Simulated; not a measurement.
Gas-phase electronic energies from the program, PBE0-D4/def2-TZVP geometries. CCSD(T)/CBS is the MP2 limit (def2-TZVPP, def2-QZVPP) plus CCSD(T) − MP2 in def2-TZVPP, frozen cores. Functionals use def2-TZVPP. HSE06 is defined as in plane-wave codes. For Ge outer-core shells are correlated without core-valence functions, which leaves a few kJ/mol of doubt a bond. Scalar relativity is left out up to krypton.

`F[Si](F)(F)[GeH3]` + `C1=CN1` → `[GeH3][N]1C=C1` + `F[SiH](F)F`  (cleavage of the Ge–Si bond)

`F[Si](F)(F)[GeH3]`:

```xyz
8

F    -0.304    1.634    1.553
Si    0.348    0.281    1.059
F    -0.034   -0.830    2.117
F     1.916    0.469    1.133
Ge   -0.368   -0.297   -1.119
H    -1.893   -0.446   -1.123
H     0.285   -1.622   -1.527
H     0.049    0.811   -2.094
```

`C1=CN1`:

Cartesian coordinates in Å:
```
C 0.448 -0.034 -0.596
C -0.337 0.654 0.126
N -0.477 -0.834 0.277
H 1.160 -0.214 -1.379
H -0.842 1.540 0.463
H 0.048 -1.112 1.111
```

`[GeH3][N]1C=C1`:

```xyz
9

Ge   -0.329    0.750    1.099
N     0.468    0.468   -0.582
C     0.903   -0.939   -0.888
C    -0.170   -0.573   -1.458
H     0.781    1.170    2.078
H    -1.034   -0.531    1.608
H    -1.349    1.892    0.946
H     1.734   -1.584   -0.674
H    -1.005   -0.652   -2.130
```

`F[SiH](F)F`:

Cartesian coordinates in Å:
```
F -1.216 -0.314 0.923
Si 0.000 -0.026 -0.031
F 1.324 -0.141 0.810
F -0.124 1.451 -0.556
H 0.015 -0.970 -1.147
```

(1) Is it downhill or uphill in electronic energy at CCSD(T)/CBS, and by how much? (An estimate is asked.)

(2) What do these levels give: HSE06-D4, CAM-B3LYP-D4, ωB97M-V, revPBE, r2SCAN, SCS-MP2/def2-QZVPP? (Estimate.)

(3) What do rigid-rotor, harmonic-oscillator terms from PBE0-D4/def2-TZVP frequencies (298.15 K, 1 bar) make of the CCSD(T)/CBS value? (Best estimate.)

Largest T1 diagnostic among the species: 0.013.

Answers

(1) The program gave: Uphill: ΔE = +18.6 kJ/mol.

(2) The program gave: HSE06-D4 31.7, CAM-B3LYP-D4 22.5, ωB97M-V 24.2, revPBE 33.4, r2SCAN 25.3, SCS-MP2/def2-QZVPP 7.5 kJ/mol.

(3) Computed: ΔZPE = -7.8 kJ/mol, ΔH = +9.2 kJ/mol, ΔS = -4 J/(mol·K), ΔG = +10.4 kJ/mol.

Leaving LDA and LC-ωPBE aside and taking each functional with its dispersion term where it has one, the values, not all of them listed here, spread over 15.9 kJ/mol, from B2PLYP to PBE-D4.

Wall times of runs on species here (5 to 9 atoms): PBE-D4/def2-TZVPP single point (4 runs), 0.9 to 2.8 s each; PBE0-D4/def2-TZVPP single point (4 runs), 0.85 to 3.1 s each; B3LYP-D4/def2-TZVPP single point (4 runs), 1.1 to 4.8 s each; wB97M-V/def2-TZVPP single point (4 runs), 3.4 to 14 s each; PBE0-D4/def2-TZVP relaxation (4 runs), 6 to 22 s each; PBE0-D4/def2-TZVP vibrational analysis (4 runs), 23 s to 2.4 min each. They ran on 2 to 4 threads of Arm Neoverse V1 or Arm Neoverse V2 (where recorded). Some hosts were shared with other jobs. The program was a development build.
